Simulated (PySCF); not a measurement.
Isomers of C8H11P, mass 138.060 u with the commonest isotopes. Computed with PBE0/pcSseg-1 in PySCF (dipole) on a GFN2-xTB geometry, gas phase. One conformer each, none proved a minimum here; rigid rotors.

Task: Order these by rotational constant C, smallest first.
A. `[CH3:1][PH:2][c:3]1[cH:4][cH:5][c:6]([CH3:7])[cH:8][cH:9]1` with C1–P2–C3–C4 104°
B. `[CH3:1][CH:2]([CH3:3])[c:4]1[cH:5][cH:6][cH:7][p:8][cH:9]1` with C1–C2–C4–C5 118°
C. `[CH2:1]=[CH:2][CH2:3][P:4]([C:5]#[C:6][CH3:7])[CH:8]=[CH2:9]` with C1–C2–C3–P4 -111°, C2–C3–P4–C5 173°, C3–P4–C8–C9 128°
D. `[CH:1]#[C:2][P:3]=[C:4]=[C:5]([CH3:6])[CH:7]([CH3:8])[CH3:9]` with C4–C5–C7–C8 -75°
E. `[CH:1]1=[CH:2][P:3]([CH:4]2[CH2:5][CH2:6]2)[CH:7]=[CH:8][CH2:9]1` with C2–P3–C4–C5 -97°, C1–C2–P3–C4 -133°, P3–C4–C5–C6 -108°, C2–P3–C7–C8 34°, C7–C8–C9–C1 -35°

Result: C (629.7 MHz), A (676.6 MHz), D (767.8 MHz), E (786.8 MHz), B (804.3 MHz).

Task: Order these by radius of gyration √(Σ m r²/M), smallest first.
A. `[CH2:1]=[CH:2][CH2:3][P:4]([C:5]#[C:6][CH3:7])[CH:8]=[CH2:9]` with C1–C2–C3–P4 -111°, C2–C3–P4–C5 173°, C3–P4–C8–C9 128°
B. `[CH3:1][PH:2][c:3]1[cH:4][cH:5][c:6]([CH3:7])[cH:8][cH:9]1` with C1–P2–C3–C4 104°
C. `[CH3:1][CH:2]([CH3:3])[c:4]1[cH:5][cH:6][cH:7][p:8][cH:9]1` with C1–C2–C4–C5 118°
D. `[CH2:1]=[CH:2][c:3]1[pH:4][cH:5][cH:6][c:7]1[CH2:8][CH3:9]` with C1–C2–C3–P4 -6°, C6–C7–C8–C9 99°

Result: D (2.168 Å), C (2.223 Å), B (2.382 Å), A (2.489 Å).

Task: Order these by rotational constant A, largest first.
A. `[CH3:1][PH:2][c:3]1[cH:4][cH:5][c:6]([CH3:7])[cH:8][cH:9]1` with C1–P2–C3–C4 104°
B. `[CH3:1][P:2]([CH3:3])[c:4]1[cH:5][cH:6][cH:7][cH:8][cH:9]1` with C1–P2–C4–C5 -63° (dimethylphenylphosphine)
C. `[CH2:1]=[CH:2][c:3]1[pH:4][cH:5][cH:6][c:7]1[CH2:8][CH3:9]` with C1–C2–C3–P4 -6°, C6–C7–C8–C9 99°
D. `[CH:1]#[C:2][P:3]=[C:4]=[C:5]([CH3:6])[CH:7]([CH3:8])[CH3:9]` with C4–C5–C7–C8 -75°
E. `[CH2:1]=[CH:2][c:3]1[cH:4][pH:5][c:6]([CH3:7])[c:8]1[CH3:9]` with C1–C2–C3–C4 -21°
F. `[CH:1]1=[CH:2][P:3]([CH:4]2[CH2:5][CH2:6]2)[CH:7]=[CH:8][CH2:9]1` with C2–P3–C4–C5 -97°, C1–C2–P3–C4 -133°, P3–C4–C5–C6 -108°, C2–P3–C7–C8 34°, C7–C8–C9–C1 -35°
G. `[CH2:1]=[CH:2][CH2:3][P:4]([C:5]#[C:6][CH3:7])[CH:8]=[CH2:9]` with C1–C2–C3–P4 -111°, C2–C3–P4–C5 173°, C3–P4–C8–C9 128°
H. `[CH3:1][CH:2]([CH3:3])[c:4]1[cH:5][cH:6][cH:7][p:8][cH:9]1` with C1–C2–C4–C5 118°

Result: A (3818 MHz), F (3433 MHz), B (2880 MHz), H (2615 MHz), G (2236 MHz), E (2183 MHz), D (1894 MHz), C (1702 MHz).

| SMILES | point group | Ia (u·Å²) | Ib (u·Å²) | Ic (u·Å²) | κ | μa (D) | μb (D) | μc (D) |
| --- | --- | --- | --- | --- | --- | --- | --- | --- |
| CC(C)c1cccpc1 | Cs | 193.23 | 543.26 | 628.38 | -0.86 | 1.42 | 1.43 | 0.00 |
| C=CCP(C#CC)C=C | C1 | 225.99 | 681.46 | 802.56 | -0.86 | 1.03 | 0.28 | 1.38 |
| C1=CP(C2CC2)C=CC1 | Cs | 147.20 | 550.85 | 642.34 | -0.90 | 0.24 | 0.00 | 1.15 |
| CP(C)c1ccccc1 | C1 | 175.45 | 531.44 | 650.72 | -0.83 | 0.10 | 0.29 | 1.22 |
| CPc1ccc(C)cc1 | C1 | 132.37 | 688.04 | 746.90 | -0.96 | 1.06 | 0.10 | 1.17 |
| C#CP=C=C(C)C(C)C | C1 | 266.87 | 630.98 | 658.21 | -0.94 | 2.04 | 0.41 | 1.21 |
| C=Cc1c[pH]c(C)c1C | C1 | 231.51 | 451.58 | 670.67 | -0.49 | 0.05 | 1.12 | 0.59 |
| C=Cc1[pH]ccc1CC | C1 | 297.00 | 376.36 | 624.76 | 0.20 | 1.01 | 0.27 | 0.65 |

Timing: 8 timed runs behind this (PBE0/pcSseg-1 NMR shielding; inputs of 20 atoms) took 29 to 87 s of wall time each (median 47 s), on one thread of various Arm Neoverse and Intel Xeon processors (where recorded). Some hosts were shared with other jobs.
